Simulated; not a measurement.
Two structures of C2H10BN, closed shell, reached by relaxing down either side of one saddle point (PBE0-D4/def2-TZVP). Energies are electronic, without zero-point energy. Basis: def2-TZVPP and def2-QZVPP; cores frozen in the correlated methods. Extrapolation: Hartree–Fock as exp(−7.88 √X), correlation as X^−2.97. First:

```
14
angstrom
B -0.7582 0.0556 1.4530
N -0.4565 0.1361 0.1034
C -0.6558 -0.9542 -0.8242
C 0.0905 1.3189 -0.5217
H -0.5592 1.0096 2.1490
H -1.2079 -0.9663 1.8861
H 2.1412 -0.7892 0.6470
H 2.8191 -0.9785 0.3959
H -1.0705 -1.8138 -0.3011
H -1.3428 -0.6621 -1.6267
H 0.2926 -1.2472 -1.2896
H 1.0643 1.1033 -0.9768
H 0.2161 2.1052 0.2204
H -0.5729 1.6826 -1.3148
```

Second:

| atom | x (Å) | y (Å) | z (Å) |
| --- | --- | --- | --- |
| B1 | 0.1267 | -0.2724 | 1.4832 |
| N2 | 0.3337 | -0.1547 | -0.1235 |
| C3 | -0.6986 | -0.8950 | -0.8595 |
| C4 | 0.4039 | 1.2452 | -0.5606 |
| H5 | -0.9489 | 0.2489 | 1.7062 |
| H6 | 0.1402 | -1.4615 | 1.7303 |
| H7 | 1.2316 | -0.5903 | -0.3166 |
| H8 | 1.0588 | 0.3272 | 1.9799 |
| H9 | -0.6841 | -1.9336 | -0.5353 |
| H10 | -1.6674 | -0.4658 | -0.6053 |
| H11 | -0.5368 | -0.8313 | -1.9388 |
| H12 | 0.5685 | 1.3145 | -1.6391 |
| H13 | 1.2093 | 1.7408 | -0.0222 |
| H14 | -0.5371 | 1.7280 | -0.2986 |

(1) Which bonds change from the first to the second?

(2) Give the saddle point's structure and its height above each. (To be estimated.)

The T1 diagnostic stays at or below 0.013.

Results:

(1) C₂H₈BN ([BH2][N]([CH3])[CH3]) + H₂ → C₂H₇N (CNC) + BH₃ (still joined by a long B–N bond); bonds formed: B1–H8, N2–H7; bonds broken: H7–H8; bonds weakened to dative contacts: B1–N2.

(2) The calculation gives: 1.789 eV above the first and 1.930 eV above the second (CCSD(T) at an estimated basis limit (MP2 extrapolated from triple and quadruple zeta, plus CCSD(T) − MP2 in triple zeta)).
B1  (0.099, -0.220, 1.403)
N2  (0.154, -0.032, -0.144)
C3  (-0.603, -0.963, -0.943)
C4  (0.149, 1.322, -0.638)
H5  (0.085, 0.794, 2.041)
H6  (-0.547, -1.155, 1.782)
H7  (1.231, -0.493, 0.678)
H8  (1.392, -0.667, 1.612)
H9  (-0.440, -1.982, -0.589)
H10  (-1.684, -0.762, -0.896)
H11  (-0.293, -0.912, -1.992)
H12  (0.451, 1.350, -1.690)
H13  (0.848, 1.933, -0.066)
H14  (-0.846, 1.786, -0.556)
(Å)

Labels in which every atom is bracketed show which atoms are joined, not bond orders.

For scale, one of the runs: CCSD(T)/def2-TZVPP, 264 basis functions, launched by `dft run in.yaml --threads 4 --pin off --events-out ev --progress --plain --max-ram 9574MiB`. The run took 2.4 min on 4 CPU threads of an Arm Neoverse V1 (shared host), with 6.8 GiB of host memory at its peak.
